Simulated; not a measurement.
Results of a calculation; reference values are marked as such.
All-electron atom: the lawrencium ion Lr2+ in [Rn] 5f14 7s1. Level of theory: scalar-relativistic Kohn-Sham, BLYP, spin-unpolarised, spherical densities, point nucleus (a radial shooting solver on a logarithmic mesh with Libxc functionals).

Normalised radial functions P(r) = r R(r), r in bohr:

```
   r/bohr * 5s, o 5d, + 6s (the largest magnitude, 1.65, reaches the edge; | marks zero, & curves that meet)
0.0004858                             o+*
0.0005701                             o+ *
0.0006636                             o+ *
0.0007788                             o+ *
0.0009066                             o + *
 0.001064                             o + *
 0.001249                             o + *
 0.001453                             o + *
 0.001706                             o +  *
 0.001986                             o +  *
  0.00233                             o +  *
 0.002713                             o +   *
 0.003183                             o  +  *
 0.003736                             o  +  *
 0.004349                             o  +  *
 0.005104                             o +  *
 0.005942                             o +  *
 0.006973                             o + *
 0.008182                             o + *
 0.009526                             o+*
  0.01118                             &*
  0.01301                            *+o
  0.01527                          * +|o
  0.01792                        *  + |o
  0.02086                       *  +  | o
  0.02448                     *    +  | o
   0.0285                     *   +   |  o
  0.03345                     *   +   |   o
  0.03894                       *  +  |    o
  0.04569                          *+ |      o
  0.05362                             +*      o
  0.06243                             | +  *   o
  0.07326                             |   +    *o
  0.08528                             |    +   o  *
   0.1001                             |    + o   *
   0.1174                             |  +o  *
   0.1367                            o&
   0.1604                     * o +   |
   0.1868              *    o  +      |
   0.2192             *  o     +      |
   0.2552                o*       +   |
   0.2995                     o     * |+
   0.3514                            o|     +    *
   0.4091                             |       o +          *
   0.4801                             |         +     o          *
   0.5589                             |    +               o     *
   0.6559                          +  |                     *o
   0.7697                  +          |             *      o
    0.896             +               |       *       o
    1.052           +                 |   *      o
    1.224            +                | *    o
    1.437               +             *   o
    1.686                    +        * o
    1.962                       +     *o
    2.303                          +  &
    2.681                            +&
    3.146                             &
    3.663                             &
    4.298                             &
    5.044                             &
    5.872                             &
    6.891                             &
    8.022                             &
    9.414                             &
```

5s: eigenvalue -516.14 eV, 4 radial nodes at r = 0.0123, 0.0524, 0.137, 0.308 bohr, <r> = 0.534 bohr, 90 % of the charge inside 0.752 bohr. 5d: eigenvalue -174.26 eV, 2 radial nodes at r = 0.134, 0.357 bohr, <r> = 0.702 bohr, 90 % of the charge inside 1.02 bohr. 6s: eigenvalue -87.424 eV, 5 radial nodes at r = 0.0123, 0.0522, 0.135, 0.294, 0.624 bohr, <r> = 1.17 bohr, 90 % of the charge inside 1.66 bohr.

Timing: the calculation behind this needed 0.11 s (wall time) on one thread (processor not recorded).
